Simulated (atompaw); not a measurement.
# U: variants of one PAW (atompaw) potential

Base potential:

* Element: U (Z = 92)
* Generator: atompaw 4.2.0.5
* Type: PAW
* Functional: LDA (PW92)
* Relativity: scalar-relativistic
* Frozen core: [Xe] 4f14 5d10
* Valence charge: 14
* Reference configuration: 5f3 6s2 6p6 6d1 7s2 7p0
* Partial waves: 6s (bound): rc 2.35 bohr; 7s (bound): rc 2.15 bohr; 6p (bound): rc 2.30 bohr; 7p (bound, empty): rc 3.00 bohr; 6d (bound): rc 3.00 bohr; 6d channel at 0.2 Ry: rc 3.00 bohr; 5f (bound): rc 2.00 bohr; 5f channel at 0.25 Ry: rc 3.00 bohr
* Local potential: vpsmatchnc scheme with l = 4 at 0 Ry, radius 2.50 bohr
* Core correction: smooth core density matched at 1.65 bohr
* Augmentation charge: sinc compensation charge, radius 2.95 bohr; PAW radius 3.00 bohr; waves and projectors: custom polynom2 7 10 vanderbiltortho

All-electron outer shells of the reference configuration (LDA (PW92), scalar-relativistic, ld1.x):

| shell | level (eV) | outermost node (bohr) | outermost maximum (bohr) |
| --- | --- | --- | --- |
| 5p | -207.17 | 0.41 | 0.71 |
| 5d | -99.00 | 0.43 | 0.80 |
| 6s | -48.09 | 0.78 | 1.35 |
| 6p | -23.37 | 0.89 | 1.61 |
| 7s | -4.40 | 1.75 | 3.46 |
| 5f | -3.49 | 0.44 | 1.07 |
| 6d | -2.47 | 1.07 | 2.41 |
| 7p | -1.22 | 2.22 | 4.97 |

Cutoffs, loose and tight: the cutoffs (Ry, on a coarse ladder) from which the occupation-weighted sum of valence levels, in a spherical-Bessel basis at the reference potential, stays within 10 and 1 mRy of its value at 400 Ry. They see the waves, projectors and local potential, not the compensation charge or the core. A dash means not determined.

A true bound ghost makes a file unfit for plane-wave use even where its test errors are small: the radial tests pick states by their node count and pass the ghost by.

| change | outcome | cutoff, loose | cutoff, tight | bound ghosts |
| --- | --- | --- | --- | --- |
| base | generated | 25 Ry | 100 Ry | s |
| all radii scaled by about 0.75 (s 1.76, p 1.72, d 2.24, f 1.50 bohr); local potential vpsmatchnc scheme with l = 4 at 0 Ry, radius 1.86 bohr; augmentation sinc compensation charge, radius 2.20 bohr; PAW radius 2.24 bohr; waves and projectors: custom polynom2 7 10 vanderbiltortho; core correction smooth core density matched at 1.24 bohr | failed: atompaw: The overlap operator has at least one negative eigenvalue! | – | – | – |
| all radii scaled by about 0.82 (s 1.92, p 1.88, d 2.46, f 1.64 bohr); local potential vpsmatchnc scheme with l = 4 at 0 Ry, radius 2.04 bohr; augmentation sinc compensation charge, radius 2.42 bohr; PAW radius 2.46 bohr; waves and projectors: custom polynom2 7 10 vanderbiltortho; core correction smooth core density matched at 1.36 bohr | failed: atompaw: The overlap operator has at least one negative eigenvalue! | – | – | – |
| all radii scaled by about 0.88 (s 2.06, p 2.02, d 2.64, f 1.76 bohr); local potential vpsmatchnc scheme with l = 4 at 0 Ry, radius 2.20 bohr; augmentation sinc compensation charge, radius 2.60 bohr; PAW radius 2.64 bohr; waves and projectors: custom polynom2 7 10 vanderbiltortho; core correction smooth core density matched at 1.46 bohr | failed: atompaw: The overlap operator has at least one negative eigenvalue! | – | – | – |
| all radii scaled by about 1.04 (s 2.44, p 2.38, d 3.10, f 2.08 bohr); local potential vpsmatchnc scheme with l = 4 at 0 Ry, radius 2.60 bohr; augmentation sinc compensation charge, radius 3.06 bohr; PAW radius 3.10 bohr; waves and projectors: custom polynom2 7 10 vanderbiltortho; core correction smooth core density matched at 1.70 bohr | generated | 25 Ry | 80 Ry | s |
| all radii scaled by about 1.09 (s 2.56, p 2.52, d 3.28, f 2.18 bohr); local potential vpsmatchnc scheme with l = 4 at 0 Ry, radius 2.74 bohr; augmentation sinc compensation charge, radius 3.22 bohr; PAW radius 3.28 bohr; waves and projectors: custom polynom2 7 10 vanderbiltortho; core correction smooth core density matched at 1.80 bohr | generated | 35 Ry | 80 Ry | s |
| all radii scaled by about 1.17 (s 2.74, p 2.68, d 3.50, f 2.34 bohr); local potential vpsmatchnc scheme with l = 4 at 0 Ry, radius 2.92 bohr; augmentation sinc compensation charge, radius 3.44 bohr; PAW radius 3.50 bohr; waves and projectors: custom polynom2 7 10 vanderbiltortho; core correction smooth core density matched at 1.92 bohr | generated | 35 Ry | 80 Ry | s |

**Question.** What comes out with this change to the base: all radii scaled by about 0.96 (s 2.26, p 2.22, d 2.88, f 1.92 bohr); local potential vpsmatchnc scheme with l = 4 at 0 Ry, radius 2.40 bohr; augmentation sinc compensation charge, radius 2.84 bohr; PAW radius 2.88 bohr; waves and projectors: custom polynom2 7 10 vanderbiltortho; core correction smooth core density matched at 1.58 bohr?

**Answer.** outcome: generated; cutoff, loose: 25 Ry; cutoff, tight: 140 Ry; bound ghosts: s, p.

**Question.** What comes out with this change to the base: all radii scaled by about 1.28 (s 3.02, p 2.96, d 3.86, f 2.56 bohr); local potential vpsmatchnc scheme with l = 4 at 0 Ry, radius 3.22 bohr; augmentation sinc compensation charge, radius 3.78 bohr; PAW radius 3.86 bohr; waves and projectors: custom polynom2 7 10 vanderbiltortho; core correction smooth core density matched at 2.12 bohr?

**Answer.** outcome: generated; cutoff, loose: 35 Ry; cutoff, tight: 70 Ry; bound ghosts: none.

**Question.** What comes out with this change to the base: all radii scaled by about 1.20 (s 2.82, p 2.76, d 3.60, f 2.40 bohr); local potential vpsmatchnc scheme with l = 4 at 0 Ry, radius 3.00 bohr; augmentation sinc compensation charge, radius 3.54 bohr; PAW radius 3.60 bohr; waves and projectors: custom polynom2 7 10 vanderbiltortho; core correction smooth core density matched at 1.98 bohr?

**Answer.** outcome: generated; cutoff, loose: 35 Ry; cutoff, tight: 70 Ry; bound ghosts: s.

Reading the sweep of the scale of all radii (base = 1) (base included, trends over the rows without a ghost): Bound ghosts are found at 0.96, 1, 1.04, 1.09, 1.17, 1.2. The generation fails at 0.75, 0.82, 0.88.

Cost: 10 timed runs behind this (3 unconverged or failed) lasted 14 to 15 s of wall time each (median 15 s), on one thread (processor not recorded).
